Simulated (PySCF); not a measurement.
Molecule: `FC[SiH2]O[SiH2][SiH3]`, CH$_{9}$FOSi$_{3}$.

Molfile (atoms numbered from 1):
```
CH9FOSi3
     RDKit          3D

 15 14  0  0  0  0  0  0  0  0999 V2000
   -1.5047   -0.0813   -1.3294 F   0  0  0  0  0  0  0  0  0  0  0  0
   -2.1882    0.6216   -0.3469 C   0  0  0  0  0  0  0  0  0  0  0  0
   -0.9156    1.2675    0.8987 Si  0  0  0  0  0  4  0  0  0  0  0  0
   -0.0354   -0.0279    1.4361 O   0  0  0  0  0  0  0  0  0  0  0  0
    0.8486   -1.2924    0.7913 Si  0  0  0  0  0  4  0  0  0  0  0  0
    2.1389   -0.5663   -1.0326 Si  0  0  0  0  0  4  0  0  0  0  0  0
   -2.7700    1.4319   -0.8211 H   0  0  0  0  0  0  0  0  0  0  0  0
   -2.9073   -0.0614    0.1397 H   0  0  0  0  0  0  0  0  0  0  0  0
   -1.6092    1.9099    2.0504 H   0  0  0  0  0  0  0  0  0  0  0  0
   -0.0186    2.2492    0.2179 H   0  0  0  0  0  0  0  0  0  0  0  0
   -0.0701   -2.3969    0.3778 H   0  0  0  0  0  0  0  0  0  0  0  0
    1.7400   -1.8088    1.8724 H   0  0  0  0  0  0  0  0  0  0  0  0
    1.2655   -0.0204   -2.1138 H   0  0  0  0  0  0  0  0  0  0  0  0
    2.9303   -1.7179   -1.5696 H   0  0  0  0  0  0  0  0  0  0  0  0
    3.0909    0.5015   -0.5931 H   0  0  0  0  0  0  0  0  0  0  0  0
  1  2  1  0
  2  3  1  0
  3  4  1  0
  4  5  1  0
  5  6  1  0
  2  7  1  0
  2  8  1  0
  3  9  1  0
  3 10  1  0
  5 11  1  0
  5 12  1  0
  6 13  1  0
  6 14  1  0
  6 15  1  0
M  END
```

Geometry PBE0-D3(BJ)/def2-SVP throughout; GIAO in PySCF 2.14, gas phase, one conformer, non-relativistic; equivalent atoms averaged; functional PBE0.

For orientation, def2-TZVP gives these shifts δ (against CFCl3, TMS, H2O at the same level): F1 -291.0, C2 79.8, Si5 -20.2, Si3 -24.5, Si6 -111.9, O4 20.4, H9/H10 5.23, H7/H8 4.52, H13/H14/H15 3.83 ppm.

A run gave: F1 -296.8, C2 78.7, Si5 -16.6, Si3 -21.1, Si6 -108.1, O4 3.5, H9/H10 4.94, H7/H8 4.58, H13/H14/H15 3.54 ppm (shifts δ (against CFCl3, TMS, H2O at the same level)).

Which basis set was used in that run?
A. 6-31G
B. pcSseg-1
C. STO-3G
D. 6-31G*

## Answers

B. Si6 tells them apart best: pcSseg-1 gives -108.1, STO-3G gives -90.6, 6-31G* gives -71.4, 6-31G gives -82.7 ppm.

Wall time of the runs with 15 atoms in the input: PBE0/STO-3G NMR shielding, 4.7 s; PBE0/6-31G NMR shielding, 9 s; PBE0/6-31G* NMR shielding, 13 s; PBE0/pcSseg-1 NMR shielding, 16 s; PBE0/def2-TZVP NMR shielding, 38 s. They ran on one thread (processor not recorded). This isn't a like-for-like benchmark.
